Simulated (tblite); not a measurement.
A geometry optimisation, step by step.

Species: C4H3BF2NO (doublet state).
Atom-mapped SMILES: `[CH3:1][N:2][C:3](=[O:4])[C:5]#[C:6][B:7]([F:8])[F:9]` (hydrogens: H10, H11, H12 on C1)
Bond orders are those of one Lewis drawing.

Computed with GFN2-xTB (tblite), gas phase: L-BFGS steps from a force-field or distance-geometry start until the largest atomic force falls under 0.01 eV/Å. 13 of its 107 geometries are shown.

Step 0: E = -753.4372 eV, largest atomic force 3.648 eV/Å
```
atom  x, y, z in Å  |  force x, y, z in eV/Å
C1     -2.474    0.196    0.744    0.847  -1.386  -0.536
N2     -1.747   -0.376   -0.373    1.446  -0.082   1.660
C3     -0.541   -1.099   -0.088   -2.037  -1.760   0.067
O4     -0.614   -2.337    0.025    0.084   2.257  -0.324
C5      0.739   -0.444    0.054   -2.302  -0.469  -0.553
C6      1.798    0.096    0.137    2.515   1.260   0.644
B7      3.169    0.782    0.266    2.057   0.553  -1.662
F8      4.380    0.007    0.338   -2.892   2.223   0.038
F9      3.278    2.150   -0.133    0.076  -3.178   1.221
H10    -3.556   -0.004    0.681    0.342   0.033  -0.389
H11    -2.340    1.276    0.748    0.080   0.136  -0.085
H12    -2.090   -0.247    1.681   -0.215   0.412  -0.079
```

Step 9: E = -754.4564 eV, largest atomic force 0.516 eV/Å
```
atom  x, y, z in Å  |  force x, y, z in eV/Å
C1     -2.410    0.186    0.777   -0.143   0.294   0.027
N2     -1.598   -0.302   -0.243   -0.049  -0.103   0.124
C3     -0.598   -1.159   -0.063    0.169  -0.239  -0.026
O4     -0.559   -2.362   -0.009   -0.008  -0.035  -0.074
C5      0.648   -0.376   -0.024    0.309  -0.088  -0.008
C6      1.755    0.085    0.139    0.387   0.270  -0.210
B7      3.146    0.749    0.138   -0.277  -0.079   0.207
F8      4.266    0.105    0.367   -0.148  -0.126  -0.032
F9      3.304    2.039   -0.058   -0.130   0.010  -0.064
H10    -3.464   -0.045    0.546    0.181  -0.038   0.007
H11    -2.344    1.284    0.740   -0.109  -0.008   0.206
H12    -2.144   -0.203    1.771   -0.183   0.141  -0.156
```

Step 18: E = -754.5349 eV, largest atomic force 0.146 eV/Å
```
atom  x, y, z in Å  |  force x, y, z in eV/Å
C1     -2.408    0.222    0.799   -0.020   0.088   0.082
N2     -1.492   -0.291   -0.115   -0.051   0.001   0.036
C3     -0.557   -1.221   -0.042   -0.037  -0.060  -0.113
O4     -0.555   -2.425   -0.082   -0.130  -0.042   0.024
C5      0.698   -0.457   -0.078    0.106   0.059   0.082
C6      1.751    0.123    0.054    0.078   0.027  -0.090
B7      3.123    0.773    0.123   -0.056  -0.012   0.092
F8      4.201    0.075    0.394    0.021   0.088  -0.029
F9      3.294    2.064   -0.047    0.059  -0.034  -0.022
H10    -3.419   -0.057    0.467    0.049  -0.050   0.003
H11    -2.387    1.318    0.781    0.040   0.010  -0.081
H12    -2.249   -0.125    1.825   -0.060  -0.077   0.015
```

Step 26: E = -754.5438 eV, largest atomic force 0.045 eV/Å
```
atom  x, y, z in Å  |  force x, y, z in eV/Å
C1     -2.406    0.227    0.811   -0.018   0.018   0.009
N2     -1.473   -0.283   -0.085    0.014   0.033  -0.007
C3     -0.558   -1.233   -0.041    0.010  -0.003  -0.035
O4     -0.595   -2.437   -0.101   -0.022  -0.016   0.012
C5      0.711   -0.480   -0.071    0.031   0.002   0.032
C6      1.755    0.124    0.024    0.040  -0.008   0.007
B7      3.123    0.783    0.124   -0.011  -0.013  -0.013
F8      4.205    0.093    0.401   -0.004   0.010   0.008
F9      3.309    2.072   -0.048   -0.035  -0.008  -0.012
H10    -3.404   -0.067    0.455   -0.021  -0.012  -0.020
H11    -2.384    1.322    0.771   -0.008   0.013   0.015
H12    -2.283   -0.122    1.840    0.022  -0.016   0.005
```

Step 35: E = -754.5511 eV, largest atomic force 0.102 eV/Å
```
atom  x, y, z in Å  |  force x, y, z in eV/Å
C1     -2.396    0.236    0.810   -0.022   0.028   0.015
N2     -1.403   -0.198   -0.066   -0.021   0.000   0.001
C3     -0.565   -1.221   -0.036   -0.024  -0.023   0.008
O4     -0.689   -2.418   -0.118   -0.052  -0.016   0.011
C5      0.740   -0.541   -0.026    0.018   0.038  -0.093
C6      1.789    0.059    0.017    0.063   0.042   0.066
B7      3.126    0.775    0.110    0.010  -0.006   0.020
F8      4.236    0.153    0.429    0.025  -0.007   0.000
F9      3.244    2.068   -0.092   -0.013  -0.003  -0.027
H10    -3.368   -0.092    0.413    0.022  -0.037  -0.008
H11    -2.425    1.331    0.810    0.021  -0.024   0.016
H12    -2.288   -0.152    1.829   -0.026   0.009  -0.010
```

Step 44: E = -754.5561 eV, largest atomic force 0.019 eV/Å
```
atom  x, y, z in Å  |  force x, y, z in eV/Å
C1     -2.392    0.237    0.813   -0.009   0.002   0.008
N2     -1.371   -0.155   -0.052   -0.011   0.009  -0.003
C3     -0.569   -1.209   -0.042   -0.001   0.005   0.012
O4     -0.746   -2.400   -0.112    0.003   0.005   0.000
C5      0.753   -0.560   -0.048    0.009   0.012  -0.007
C6      1.806    0.028    0.047    0.016   0.008  -0.005
B7      3.132    0.768    0.118    0.006   0.002  -0.002
F8      4.263    0.187    0.440   -0.007  -0.010   0.009
F9      3.212    2.057   -0.130    0.005  -0.009  -0.010
H10    -3.344   -0.115    0.387    0.004  -0.006  -0.003
H11    -2.445    1.330    0.835   -0.006  -0.004  -0.003
H12    -2.299   -0.168    1.825   -0.009  -0.014   0.004
```

Step 53: E = -754.5595 eV, largest atomic force 0.097 eV/Å
```
atom  x, y, z in Å  |  force x, y, z in eV/Å
C1     -2.422    0.217    0.826   -0.074   0.014  -0.007
N2     -1.360   -0.097   -0.018   -0.042   0.019   0.015
C3     -0.555   -1.153   -0.028   -0.072   0.000  -0.025
O4     -0.767   -2.340   -0.094    0.009  -0.073   0.013
C5      0.777   -0.541   -0.063    0.041   0.032   0.008
C6      1.845    0.021    0.011   -0.008   0.019  -0.009
B7      3.171    0.755    0.093    0.024  -0.004   0.055
F8      4.274    0.180    0.513   -0.013   0.074  -0.042
F9      3.267    2.031   -0.213    0.063  -0.074  -0.005
H10    -3.349   -0.152    0.356    0.045  -0.016  -0.023
H11    -2.523    1.307    0.871   -0.001  -0.055   0.078
H12    -2.357   -0.230    1.826    0.027   0.064  -0.057
```

Step 62: E = -754.6278 eV, largest atomic force 0.226 eV/Å
```
atom  x, y, z in Å  |  force x, y, z in eV/Å
C1     -2.609    0.081    0.847    0.003  -0.047  -0.066
N2     -1.403    0.089    0.145   -0.005   0.029   0.162
C3     -0.491   -0.861    0.015   -0.003  -0.138   0.081
O4     -0.813   -2.049    0.037   -0.013   0.160  -0.024
C5      0.854   -0.370   -0.177   -0.110   0.060   0.078
C6      1.984    0.057   -0.111    0.063   0.044  -0.009
B7      3.361    0.687    0.021   -0.136  -0.020  -0.024
F8      4.305    0.195    0.784    0.085  -0.176   0.113
F9      3.678    1.818   -0.564   -0.023   0.138  -0.158
H10    -3.432   -0.305    0.233    0.001   0.003  -0.108
H11    -2.862    1.126    1.060    0.044   0.026  -0.069
H12    -2.571   -0.469    1.791    0.094  -0.080   0.024
```

Step 71: E = -754.6607 eV, largest atomic force 0.163 eV/Å
```
atom  x, y, z in Å  |  force x, y, z in eV/Å
C1     -2.663    0.029    0.859   -0.034  -0.039  -0.035
N2     -1.362    0.207    0.377   -0.131  -0.026   0.021
C3     -0.479   -0.725    0.092   -0.025  -0.036   0.033
O4     -0.827   -1.909    0.053    0.034  -0.027  -0.072
C5      0.857   -0.250   -0.138    0.144   0.033   0.069
C6      2.012    0.107   -0.182   -0.085   0.068   0.077
B7      3.418    0.661   -0.043    0.066  -0.089   0.036
F8      4.238    0.195    0.879   -0.040   0.081  -0.134
F9      3.884    1.651   -0.768    0.004  -0.047   0.009
H10    -3.330   -0.373    0.085    0.019   0.001  -0.020
H11    -3.048    1.017    1.121    0.041   0.077   0.013
H12    -2.698   -0.612    1.747    0.006   0.003   0.003
```

Step 80: E = -754.6843 eV, largest atomic force 0.221 eV/Å
```
atom  x, y, z in Å  |  force x, y, z in eV/Å
C1     -2.696    0.015    0.849    0.053  -0.019  -0.058
N2     -1.378    0.198    0.417   -0.063  -0.036   0.017
C3     -0.478   -0.719    0.133   -0.015  -0.062  -0.015
O4     -0.819   -1.894   -0.025    0.015   0.027  -0.001
C5      0.864   -0.225   -0.014    0.165   0.143   0.034
C6      1.997    0.197   -0.048   -0.070  -0.027  -0.036
B7      3.438    0.678   -0.044    0.119  -0.060  -0.026
F8      4.308    0.196    0.819   -0.030   0.070  -0.047
F9      3.920    1.572   -0.881   -0.112  -0.079   0.080
H10    -3.335   -0.367    0.040    0.019   0.098   0.028
H11    -3.064    1.010    1.125   -0.026  -0.106  -0.009
H12    -2.755   -0.660    1.710   -0.054   0.050   0.033
```

Step 88: E = -754.6950 eV, largest atomic force 0.080 eV/Å
```
atom  x, y, z in Å  |  force x, y, z in eV/Å
C1     -2.738   -0.021    0.841    0.026   0.021  -0.039
N2     -1.415    0.226    0.460   -0.024  -0.029   0.071
C3     -0.470   -0.640    0.173    0.000  -0.048   0.005
O4     -0.761   -1.825   -0.029    0.019   0.068   0.010
C5      0.865   -0.117    0.057    0.016   0.005  -0.003
C6      2.021    0.234   -0.002   -0.023  -0.026  -0.009
B7      3.482    0.644   -0.063   -0.002  -0.023   0.010
F8      4.358    0.213    0.816    0.004   0.012   0.010
F9      3.965    1.438   -0.990   -0.014   0.022  -0.022
H10    -3.338   -0.356   -0.014   -0.024   0.001   0.028
H11    -3.155    0.939    1.165    0.028  -0.007  -0.014
H12    -2.813   -0.737    1.667   -0.006   0.004  -0.046
```

Step 97: E = -754.7000 eV, largest atomic force 0.169 eV/Å
```
atom  x, y, z in Å  |  force x, y, z in eV/Å
C1     -2.746   -0.021    0.836    0.028   0.024  -0.018
N2     -1.384    0.196    0.605   -0.037   0.020   0.023
C3     -0.460   -0.643    0.206   -0.003   0.038   0.005
O4     -0.771   -1.801   -0.091    0.000  -0.070  -0.016
C5      0.880   -0.129    0.124    0.093   0.037   0.013
C6      2.034    0.228    0.052   -0.135  -0.102   0.008
B7      3.486    0.641   -0.075    0.030  -0.001   0.029
F8      4.408    0.270    0.785   -0.024   0.017  -0.011
F9      3.911    1.389   -1.067    0.054   0.048  -0.041
H10    -3.276   -0.316   -0.076   -0.013  -0.002  -0.042
H11    -3.159    0.942    1.156    0.012  -0.019   0.023
H12    -2.921   -0.758    1.626   -0.005   0.011   0.026
```

Step 106: E = -754.7028 eV, largest atomic force 0.005 eV/Å
```
atom  x, y, z in Å  |  force x, y, z in eV/Å
C1     -2.736   -0.007    0.837   -0.002  -0.001   0.003
N2     -1.357    0.155    0.681    0.001   0.001  -0.003
C3     -0.462   -0.676    0.206    0.004  -0.001   0.002
O4     -0.794   -1.821   -0.121    0.000  -0.001  -0.001
C5      0.886   -0.177    0.128    0.002   0.000   0.000
C6      2.037    0.180    0.033   -0.005  -0.001  -0.001
B7      3.475    0.650   -0.084   -0.002  -0.001   0.000
F8      4.401    0.311    0.784   -0.002   0.001   0.003
F9      3.882    1.430   -1.061    0.001   0.000  -0.003
H10    -3.233   -0.291   -0.098    0.001   0.003   0.000
H11    -3.124    0.969    1.145    0.001   0.001   0.000
H12    -2.976   -0.725    1.630   -0.001  -0.003  -0.001
```

Problem. Summarise the path.

Solution. The energy falls by 122.11 kJ/mol from step 0 to step 106; nine tenths of that is first reached at step 59. It rises by more than 0.2 meV at step 58. The largest force goes from 3.648 to 0.005 eV/Å. Among the bonds B7–F8 changes most, from 1.439 to 1.314 Å; the atoms move by 0.782 Å rms after alignment.

Problem. Follow the three bonds and two angles with the largest change from start to end.

Solution. 
```csv
step,E above end (kJ/mol),largest force (eV/Å),B7–F8 (Å),N2–C3 (Å),B7–F9 (Å),C1–N2–C3 (°),N2–C3–C5 (°)
0,122.11,3.648,1.439,1.435,1.429,117.9,122.4
5,32.83,0.788,1.314,1.360,1.320,121.6,114.9
9,23.77,0.516,1.312,1.329,1.314,124.5,107.3
14,18.07,0.186,1.310,1.325,1.312,130.4,105.0
18,16.19,0.146,1.313,1.321,1.314,133.5,103.7
23,15.43,0.062,1.312,1.321,1.313,135.1,103.5
28,15.26,0.078,1.313,1.320,1.314,134.8,102.9
32,14.99,0.092,1.312,1.322,1.314,134.1,102.5
37,14.49,0.091,1.312,1.323,1.315,132.2,101.5
41,14.20,0.039,1.312,1.325,1.315,131.8,101.1
46,14.14,0.021,1.312,1.325,1.315,131.4,101.2
51,14.03,0.069,1.312,1.327,1.315,130.8,102.0
55,13.29,0.195,1.317,1.330,1.318,129.3,104.4
60,9.19,0.567,1.327,1.336,1.326,128.7,112.6
65,6.08,0.155,1.314,1.321,1.315,129.1,114.6
69,4.63,0.219,1.317,1.317,1.315,128.0,115.2
74,3.49,0.150,1.312,1.314,1.314,128.8,114.9
78,2.41,0.235,1.318,1.310,1.316,129.0,115.5
83,1.24,0.151,1.313,1.317,1.316,128.1,114.9
88,0.75,0.080,1.314,1.314,1.313,128.6,116.4
92,0.54,0.057,1.314,1.313,1.313,128.2,116.7
97,0.27,0.169,1.314,1.310,1.313,129.6,116.5
101,0.03,0.034,1.314,1.311,1.315,129.7,116.0
106,0.00,0.005,1.314,1.311,1.314,129.9,116.1
```

What follows is the cost of the whole relaxation. On an Arm Neoverse V2 with one thread, shared host, this took 0.51 s wall.
